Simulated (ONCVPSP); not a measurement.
## Before and after: ONCV potential for Am (Z = 95)

Am, optimised norm-conserving Vanderbilt (ONCV), made with ONCVPSP 4.0.1 (PBE, scalar-relativistic). Core [Xe] 4f14 5d10 5f6, reference 6s2 6p6 6d1 7s1.5 (charge +0.5). Waves: 6s+7s: rc 2.40 bohr, ncon 4, nbas 8, qcut 4.9 1/bohr, 2 projectors; 6p: rc 1.60 bohr, ncon 5, nbas 10, qcut 4.5 1/bohr, 2 projectors, debl 2.1 Ha; 6d: rc 3.45 bohr, ncon 4, nbas 8, qcut 4.2 1/bohr, 2 projectors, debl 2.3 Ha. Local part: polynomial inside 1.30 bohr (lpopt 5, dvloc0 0 Ha). Core correction: Teter function, fcfact 3.75, rcfact 1.8.

Change: local potential polynomial inside 1.40 bohr (lpopt 4, dvloc0 0 Ha).

Cutoffs: the cutoffs (Ha) at which the residual kinetic energy of the hardest occupied pseudo-wave falls to 1 and 0.1 mHa per electron; they do not see the model core or the augmentation charge, which bear on the density cutoff. Errors are all-electron minus pseudo energies relative to the spin-unpolarised reference configuration.

Predict the effect on cutoff, ghosts and configuration errors.

The potential gets neither clearly harder nor softer (49 Ha and 118 Ha → 49 Ha and 118 Ha); the bound ghost in s disappears; the errors of the 4 common tests hardly move; the range in which the s phases agree narrows (upper end 4.0 → 1.6); the range in which the p phases agree widens (upper end 2.6 → 4.4). In the separable form a ghost depends on how the local part lies against the semilocal potential of the channel, so the choice of the local part can create or remove one.

```csv
quantity,base,changed
"cutoff, loose",49 Ha,49 Ha
"cutoff, tight",118 Ha,118 Ha
bound ghosts,s,none
GHOST(+) flags under 300 eV,"p at 73.2 eV, d at 123.4 eV","s at 45.8 eV, p at 145.3 eV"
"error for 6s2 6p6 6d1 7s2, meV [ΔE -2.85 eV]",-2.1,-2.0
"error for 6s2 6p6 6d1 7s1, meV [ΔE 4.18 eV]",-11,-11
"error for 6s2 6p6 6d1 7s0, meV [ΔE 16.82 eV]",-146,-145
"error for 6s2 6p6 6d2 7s0, meV [ΔE 6.15 eV]",-48,-47
s: phases at 2.44 bohr within 0.05 rad from the reference energy up to (Ha; the scan ends near 5),4.0,1.6
p: phases at 1.62 bohr within 0.05 rad from the reference energy up to (Ha; the scan ends near 5),2.6,4.4
d: phases at 3.49 bohr within 0.05 rad from the reference energy up to (Ha; the scan ends near 5),3.2,3.2
"rms error of d²Exc/dni dnj with the model core, mHa",2.39,2.39
```

 A true bound ghost makes a file unfit for plane-wave use even where its test errors are small: the radial tests pick states by their node count and pass the ghost by.

The phases are scanned on a grid, which can step over a narrow ghost, so a range of agreement may be shorter than given.

Time and hardware: two timed runs behind this needed 7.3 s of wall time each, on one thread (processor not recorded).
